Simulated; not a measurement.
Values are calculated unless marked as measured or tabulated.
Species: the astatine ion At+. Configuration: [Hg] 6p(up 2.5, down 1.5) (fractional occupations, a model configuration). Code: a radial shooting solver on a logarithmic mesh with Libxc functionals. Model: scalar-relativistic Kohn-Sham, PBE, spin-polarised, spherical densities, point nucleus. Some entries of the table are withheld. Estimate them.

orbital  occ.  eigenvalue (hartree)  <r^2> (bohr^2)  <1/r> (bohr^-1)
1s up       1             -3526.241       0.0003248            107.4
1s down     1             -3526.241       0.0003248            107.4
2s up       1             -639.5319        0.004905            25.25
2s down     1             -639.5316        0.004905            25.25
2p up       3             -543.7616        0.004237            21.86
2p down     3             -543.7610        0.004237            21.86
3s up       1             -156.2888         0.03148            9.346
3s down     1             -156.2884         0.03148            9.346
3p up       3             -129.1289         0.03294            8.373
3p down     3             -129.1284         0.03294            8.373
3d up       5             -102.7511         0.02731            7.833
3d down     5             -102.7506         0.02731            7.833
4s up       1             -37.06469          0.1488            4.043
4s down     1             -37.06397          0.1488            4.043
4p up       3             -28.17355          0.1713            3.612
4p down     3             -28.17279          0.1713            3.612
4d up       5             -18.29059          0.1903            3.255
4d down     5             -18.28972          0.1903            3.255
4f up       7              -7.47907          0.2071            2.883
4f down     7              -7.47810          0.2071            2.883
5s up       1              -7.18593          0.6955            1.742
5s down     1              -7.18385          0.6955            1.742
5p up       3              -4.62435          0.9011            1.498
5p down     3              -4.62234          0.9006            1.499
5d up       5              -1.78701           1.445            1.170
5d down     5              -1.78248           1.437            1.172
6s up       1              -1.03421             (1)           0.6703
6s down     1              -1.01227             (2)           0.6736
6p up     2.5              -0.54325           6.908           0.5127
6p down   1.5              -0.51821           6.993           0.5115

Answer. 
(1) 6s up <r^2> (bohr^2): 4.153
(2) 6s down <r^2> (bohr^2): 4.131

The run behind this took 0.34 s on one thread (processor not recorded).
